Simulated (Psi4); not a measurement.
A dimer, F2 ··· ClF (SMILES FF and FCl); the first 2 atoms form monomer A.

```
4

F      0.6982     0.0000     0.0000
F     -0.6982     0.0000     0.0000
F      0.3508    -2.2593    -2.3288
Cl    -0.5418    -1.1205    -3.1027
```

Q: What interaction energy does SAPT0/jun-cc-pVDZ, frozen core (Psi4) give, and which attractive term is the largest?

A: Total 1.01 kJ/mol: electrostatics -1.18, exchange 4.05, induction -0.15, dispersion -1.71. The most attractive term is dispersion.
